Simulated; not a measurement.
Program: an electronic-structure code.

Input file:

```yaml
crystal:
  lattice:
    - [5.4, 0.0, 0.0]
    - [-4.05, 7.014806, 0.0]
    - [0.0, 0.0, 4.2768]
  atoms:
    - { symbol: Ru, position: [-0.04524321, -0.02501122, 0.05194938] }
    - { symbol: Ru, position: [0.1518577, 0.24191311, 0.44280541] }
    - { symbol: Ru, position: [-0.00087208, 0.3305679, -0.04185786] }
    - { symbol: Ru, position: [0.17081755, 0.55712645, 0.50166637] }
    - { symbol: Ru, position: [0.00234834, 0.66600992, -0.01604003] }
    - { symbol: Ru, position: [0.13937302, 0.85184372, 0.46886773] }
    - { symbol: Ru, position: [0.51497653, -0.01875339, 0.055053] }
    - { symbol: Ru, position: [0.71201387, 0.24808013, 0.44604242] }
    - { symbol: Ru, position: [0.52751226, 0.37126215, 0.02905188] }
    - { symbol: Ru, position: [0.66448423, 0.55710795, 0.51396918] }
    - { symbol: Ru, position: [0.49599819, 0.66597747, -0.00372912] }
    - { symbol: Ru, position: [0.66769117, 0.89254629, 0.53980316] }
    - { symbol: Cu, position: [0.33330873, 0.11154762, 0.74894477] }
basis:
  ecutwfc: 30.0
kpoints:
  mp_grid: { grid: [4, 3, 4] }
hamiltonian:
  xc: lda
scf:
  occupations: { method: gaussian, width: 0.05 }
  lower_state_search: "off"
  max_iter: 60
neb:
  images: 3
  f_tol: 0.03
  initial_path: idpp
  max_iterations: 8
  final_atoms:
    - { symbol: Ru, position: [-0.04496408, -0.02557358, -0.05318796] }
    - { symbol: Ru, position: [0.15215911, 0.24141508, 0.55604055] }
    - { symbol: Ru, position: [-0.00079695, 0.33001771, 0.04069866] }
    - { symbol: Ru, position: [0.17085212, 0.55669786, 0.49675249] }
    - { symbol: Ru, position: [0.0022835, 0.66548198, 0.01425492] }
    - { symbol: Ru, position: [0.13926686, 0.85127366, 0.52946014] }
    - { symbol: Ru, position: [0.51505337, -0.01923934, -0.05662045] }
    - { symbol: Ru, position: [0.71227029, 0.24775382, 0.55270866] }
    - { symbol: Ru, position: [0.52773871, 0.37076781, -0.03024569] }
    - { symbol: Ru, position: [0.66453812, 0.55650397, 0.48481795] }
    - { symbol: Ru, position: [0.49624001, 0.66544264, 0.00232172] }
    - { symbol: Ru, position: [0.66803601, 0.89206268, 0.45872928] }
    - { symbol: Cu, position: [0.33369512, 0.11109306, 0.24983889] }
  order_check: true
```

Command:

```bash
$ dft run input.yaml --threads 4 --pin off --max-ram 10240MiB --backend cpu --events-out ev --progress --plain --runs-dir out
```

Problem. Does this input run?

Solution. The program refused the input.

```
Error: inconsistent input (basis.ecutwfc, kpoints): the smallest per-k basis holds n_pw = 54 plane waves (k-point 19, counted from 0 among those solved) but the deck needs at least 107 band(s) per channel, and no run solves more bands than the smallest per-k basis has plane waves; raise basis.ecutwfc until the smallest per-k basis, which caps the automatic band count, holds at least 107 plane waves
```

The LDA path search behind this (13 atoms in its input) lasted 0.12 s of wall time on 4 threads of Intel Xeon at 2.6 GHz (Ice Lake), with a peak memory of 0.11 GiB. The host was shared, so the time is rough. The program was a development build.
